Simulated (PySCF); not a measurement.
Two species compared at the same levels of theory.

First species: C₇H₁₃NO.
SMILES: `C/C=C\CCNC(C)=O`

Second species: AlH2(SMe), CH5AlS.
Z-matrix (Å and degrees, PBE0-D3(BJ)/def2-SVP geometry), rows numbered from 1:
```
Al
H   1  1.5881
H   1  1.5834  2  125.03
S   1  2.1781  2  118.58  3   179.45
C   4  1.8300  1  103.20  2     1.83
H   5  1.0980  4  111.87  1   -49.40
H   5  1.0980  4  106.98  1  -168.34
H   5  1.0981  4  111.04  1    73.18
```

Levels: CAM-B3LYP/def2-SVPD for dipole moment, HOMO energy, LUMO energy, HOMO–LUMO gap, static isotropic polarisability and electronic spatial extent ⟨r²⟩ about the centre of nuclear charge; TDDFT CAM-B3LYP/def2-SVPD for lowest singlet excitation; TDA CAM-B3LYP/def2-SVPD for lowest triplet excitation (Tamm–Dancoff); PBE0-D3(BJ)/def2-SVP for rotational constant A and rotational constant C. Geometries: PBE0-D3(BJ)/def2-SVP. Each species is one conformer at its optimised geometry, gas phase, non-relativistic unless stated. Electronic properties by PySCF.

Dipoles, sizes and rotational constants follow the conformer. The torsions of the flexible species, by atom-mapped SMILES:
- `[CH3:1]/[CH:2]=[CH:3]\[CH2:4][CH2:5][NH:6][C:7]([CH3:8])=[O:9]`: C2–C3–C4–C5 -97°, C3–C4–C5–N6 -56°, C4–C5–N6–C7 -100°, C5–N6–C7–C8 178°

Values for the first species:

- Dipole moment: 3.90 D
- HOMO energy: -8.39 eV
- LUMO energy: 0.99 eV
- HOMO–LUMO gap: 9.38 eV
- Lowest singlet excitation: 5.79 eV
- Lowest triplet excitation (Tamm–Dancoff): 4.28 eV
- Static isotropic polarisability: 98.6 au
- Electronic spatial extent ⟨r²⟩ about the centre of nuclear charge: 1905 bohr²
- Rotational constant A: 4.090 GHz
- Rotational constant C: 0.614 GHz

Question: Estimate the same properties for the second species, and the change in each.

Answer: 
```
                                                         property       first      second  second less first
                                                    dipole moment      3.90 D      1.51 D            -2.39 D
                                                      HOMO energy    -8.39 eV    -8.50 eV           -0.11 eV
                                                      LUMO energy     0.99 eV    -0.43 eV           -1.42 eV
                                                    HOMO–LUMO gap     9.38 eV     8.07 eV           -1.31 eV
                                        lowest singlet excitation     5.79 eV     5.19 eV           -0.60 eV
                         lowest triplet excitation (Tamm–Dancoff)     4.28 eV     4.38 eV           +0.10 eV
                                  static isotropic polarisability     98.6 au     64.5 au           -34.1 au
electronic spatial extent ⟨r²⟩ about the centre of nuclear charge  1905 bohr²   402 bohr²        -1503 bohr²
                                            rotational constant A   4.090 GHz  15.470 GHz        +11.380 GHz
                                            rotational constant C   0.614 GHz   3.346 GHz         +2.732 GHz
```

On the first: The principal polarisabilities are 76.7, 90.6 and 128.6 au; their mean is the isotropic value. The polarisability is 14.62 Å³ as a volume (1 au = 0.148185 Å³), or 1.41 au for each of the 70 electrons.

On the second: In wavenumbers S1 is 41900 cm⁻¹ (1 eV = 8065.54 cm⁻¹). The vertical singlet–triplet gap S1 − T1 is 0.81 eV (TDDFT singlet less Tamm–Dancoff triplet; S1: HOMO→LUMO, weight 0.95; T1: HOMO→LUMO, weight 0.96).

Wall time of the runs with 8 to 22 atoms in the input: PBE0-D3(BJ)/def2-SVP geometry optimisation (2 runs), 15 s to 3.2 min each; TDDFT CAM-B3LYP/def2-SVPD (2 runs), 5.9 s to 10 min each. They ran on one thread (processor not recorded). Each time covers all that its run computed.
